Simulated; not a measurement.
Values are calculated unless marked as measured or tabulated.
Rf4+, configuration [Rn] 5f14 (the NIST ground configuration). Level of theory: scalar-relativistic Kohn-Sham, r2SCAN, spin-polarised, spherical densities, finite nucleus; meta-GGA in the generalised Kohn-Sham scheme; Fermi nuclear charge, rms radius 5.95 fm (estimated from 0.836 A^(1/3) + 0.57 fm) (a radial shooting solver on a logarithmic mesh with Libxc functionals).

Unscreened Slater integrals over Kohn-Sham orbitals (hartree). They are taken over the spin-up orbitals.

F0(5f,5f): 0.97844
F2(5f,5f): 0.48922
F4(5f,5f): 0.32141
F6(5f,5f): 0.23685
F0(5f,6p): 0.73137
F2(5f,6p): 0.30803
G2(5f,6p): 0.17890
G4(5f,6p): 0.13574
F0(5f,6s): 0.85470
G3(5f,6s): 0.24799
F0(6p,6p): 0.63401
F2(6p,6p): 0.34873
F0(6p,6s): 0.69472
G1(6p,6s): 0.42168
F0(6s,6s): 0.78804

The calculation behind this took 0.37 s of wall time on one thread (processor not recorded).
